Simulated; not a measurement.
## What each rung costs, and what it gives

Saddle point of C2H4BrCl, closed shell (C₂H₄BrCl (CC(Cl)Br) → C₂H₃Cl (C=CCl) + HBr; bonds formed: Br1–H8; bonds broken: Br1–C2, C5–H8), PBE0-D4/def2-TZVP structure:

```xyz
8
angstrom
Br -1.1239 -1.6925 1.4273
C 0.0262 -0.2031 -0.7792
Cl 1.2670 -1.1229 -1.3935
H -0.9501 -0.4178 -1.1955
C 0.2241 0.7694 0.2145
H -0.5141 1.5695 0.2159
H 1.2486 1.0600 0.4219
H -0.1779 0.0373 1.0885
```

Barriers are electronic and count from the start structure reached by relaxing down the imaginary mode.

Computed with an electronic-structure code (basis: as named in each row); correlated methods freeze the cores. Filled d shells of the heavier atoms are correlated. The def2 sets are not built for correlating such inner shells, so the correlated values are less sure here. B3LYP uses VWN-RPA correlation. Extrapolation: Hartree–Fock as exp(−7.88 √X), correlation as X^−2.97.

Times are rough, for one single point on 4 threads of a shared host (Arm Neoverse V1).

The estimate by CCSD(T) at an estimated basis limit (MP2 extrapolated from triple and quadruple zeta, plus CCSD(T) − MP2 in triple zeta) is 239.9 kJ/mol.

```csv
method,basis,time (s),barrier (kJ/mol),method less estimate
HF,STO-3G,under 1,562.5,322.6
PBE-D4,STO-3G,under 1,366.3,126.4
SPW92,def2-SVP,under 1,192.0,-47.9
B3LYP-D4,6-31G,under 1,216.1,-23.8
PBE-D4,def2-SVP,1,189.6,-50.3
PBE0-D4,def2-SVP,1,221.4,-18.5
SPW92,def2-TZVPP,2,187.0,-52.8
BLYP-D4,def2-TZVPP,2,176.0,-63.9
PBE-D4,def2-TZVPP,2,185.5,-54.4
B3LYP-D4,def2-TZVPP,2,201.7,-38.2
BHLYP-D4,def2-TZVPP,2,231.8,-8.1
PBE0-D4,def2-TZVPP,2,216.2,-23.6
CAM-B3LYP-D4,def2-TZVPP,3,224.2,-15.7
r2SCAN0-D4,def2-TZVPP,4,220.2,-19.7
r2SCAN-D4,def2-TZVPP,4,196.4,-43.4
B2PLYP,def2-TZVPP,5,218.5,-21.4
wB97M-V,def2-SVP,5,240.3,0.4
PBE-QIDH,def2-TZVPP,5,242.9,3.0
CCSD(T),def2-SVP,5,246.0,6.1
RPA on PBE,def2-TZVPP,6,229.1,-10.7
wB97X-V,def2-TZVPP,6,242.2,2.3
wB97M-V,def2-TZVPP,8,232.5,-7.4
B97M-V,def2-TZVPP,8,204.7,-35.2
MP2,def2-QZVPP,17,255.9,16.0
CCSD(T),def2-TZVPP,100,242.0,2.1
```

All methods are single points on the PBE0-D4 structures.

The T1 diagnostic stays at or below 0.028. The T1 diagnostic is large here, which may signal multireference character or strong orbital relaxation, so CCSD(T) is less sure.
